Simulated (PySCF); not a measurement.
PySCF input:

```python
from pyscf import gto, scf, dft

mol = gto.M(
    atom='''
    Sr   -0.00000000   -0.00000000   -0.38660307
    F     0.00000000    0.00000000    1.63232406
    ''',
    basis='def2-tzvpd',
    ecp='def2-tzvp',
    charge=2,
    spin=1,
    symmetry='C2v',
    verbose=4,
)

mf = dft.UKS(mol, xc='m062x').density_fit(auxbasis='def2-universal-jkfit')
mf.grids.level = 4
mf.conv_tol = 1e-9
mf.max_cycle = 100
mf.max_memory = 1500
mf.kernel()
if not mf.converged:
    mf = mf.newton()
    mf.kernel(mf.make_rdm1())
mf.analyze()
```

### Question
What final total energy does it print?

### Answer
-129.70485 Eh (M06-2X/def2-TZVPD).
